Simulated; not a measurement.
Results of a calculation; reference values are marked as such.
Ionisation ladder of lawrencium, from Lr to Lr5+. Each ion is in the ground configuration listed by NIST, and IE = E(next ion) - E(this ion). Level of theory: scalar-relativistic Kohn-Sham, PBE, spin-polarised, spherical densities, finite nucleus; open shells are filled with parallel spins first (spin-orbit coupling, left out, can overturn this in heavy ions); Fermi nuclear charge, rms radius 5.95 fm (estimated from 0.836 A^(1/3) + 0.57 fm) (a radial shooting solver on a logarithmic mesh with Libxc functionals).

species      configuration  IE, Delta-SCF (eV)  -e(HOMO) (eV)     HOMO  <r> HOMO (bohr)  IE, NIST (eV)       kind  error (eV)
Lr       [Rn] 5f14 7s2 7p1               4.009          2.120    7p up             5.14           4.96       exp.      -0.951
Lr+          [Rn] 5f14 7s2              14.570         11.441       7s             3.18          14.54     theory      +0.030
Lr2+         [Rn] 5f14 7s1              22.053         18.621    7s up             2.98          21.80     theory      +0.253
Lr3+             [Rn] 5f14              46.145         37.579       5f            0.982           43.6  semi-emp.      +2.545
Lr4+             [Rn] 5f13              64.028         54.829  5f down            0.952             56     theory      +8.028
Lr5+             [Rn] 5f12              83.064         73.317  5f down            0.927             80     theory      +3.064

Reference values: NIST Atomic Spectra Database (exp. = measured, semi-emp. = semi-empirical, theory = theoretical value adopted there). The ionisation energy per charge of the ion left behind rises most, in proportion, at Lr+ ([Rn] 5f14 7s2), from 4.009 to 7.285 eV. Open shells are spherical and high-spin; term and fine-structure splittings are not resolved. Spin-orbit splitting is averaged out at the scalar-relativistic level.

Cost: 7 timed runs behind this took 0.29 to 3 s of wall time each (median 0.31 s), on one thread (processor not recorded).
